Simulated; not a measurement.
Born–Oppenheimer molecular dynamics of BF2H4N (8 atoms, charge 0, multiplicity 1). It starts at the highest image of a converged band. Of that band: Neighbouring images differ by up to 1.4 eV, so the band resolves the path poorly. A vibrational analysis at the climbing image gives one clearly imaginary mode, 1534i cm⁻¹: a first-order saddle point.

Theory: RKS PBE0-D4/def2-mTZVP.

| Item | Value |
| --- | --- |
| ensemble | NVE (velocity Verlet) |
| time step | 0.5 fs |
| steps asked | 200 |
| starting velocities drawn for | 100 K |
| seed | 3834 |

First frame:

```xyz
8
Properties=species:S:1:pos:R:3
B -0.028 0.214 0.248
N -0.018 0.102 1.785
H -0.816 -0.334 2.229
H 0.858 -0.132 2.233
F 1.167 0.000 -0.337
F -1.137 -0.277 -0.342
H -0.202 1.659 0.243
H -0.164 1.323 1.211
```

(1) What does the run give?

(2) What happens to the structure?

(3) How do temperature and energy run in time?

Results:

(1) All steps were run.

- steps done: 200
- time covered: 100 fs
- mean temperature over the second half: 1001 K
- spread of the potential energy over the second half: 17.5 meV per atom
- mean potential energy of the second half above the start: -87.5 meV per atom

The conserved energy stayed within 0.99 meV per atom of its start (net change 0.059 meV per atom), so the integration is sound. The kinetic energy rose, since the run started high on the potential surface and went downhill. It ends in pieces (BF2H + H3N), so much of that is their flight and rotation, not heat. A run of 0.1 ps of so small a system gives no equilibrium averages. The orbitals stay closed-shell, which can raise the energy where a bond breaks towards radicals; this wasn't checked here.

(2) Between its relaxed ends the band would form B1–H7, N2–H8 and break H7–H8. These pairs go: B1–H7 1.46 → 1.22 Å, N2–H8 1.36 → 1.08 Å, H7–H8 1.03 → 2.01 Å. In the last frame they stand as after the step (other bonds may differ from the relaxed reactants and products). Also parted: B1–N2 1.54 → 2.24 Å. It ends as BF2H + H3N. Pairs count as bonded within 1.25 times the sum of covalent radii (0.12 Å more for H–H). The details hang on the random start.

(3) 
```
time (fs)  T (K)  potential energy less start (eV)  conserved less start (meV/atom)
        0    100                             0.000                             0.00
        5     52                             0.037                             0.02
       10    124                            -0.018                             0.05
       15    989                            -0.691                            -0.30
       20   1769                            -1.297                            -0.33
       25   2040                            -1.510                            -0.70
       30   1613                            -1.178                            -0.59
       35   1271                            -0.915                            -0.86
       40    958                            -0.667                            -0.17
       45    982                            -0.691                            -0.83
       50    831                            -0.568                            -0.10
       55    935                            -0.652                            -0.51
       60   1013                            -0.709                            -0.13
       65   1062                            -0.748                            -0.34
       70   1081                            -0.761                            -0.04
       75    803                            -0.543                             0.23
       80    954                            -0.662                             0.02
       85   1015                            -0.710                            -0.04
       90    669                            -0.440                             0.13
       95    936                            -0.649                            -0.06
      100    941                            -0.652                             0.06
```

Time of the run: 3.4 min on 2 threads of Intel(R) Xeon(R) Platinum 8488C (Sapphire Rapids), on a shared host, peak memory 0.18 GiB.
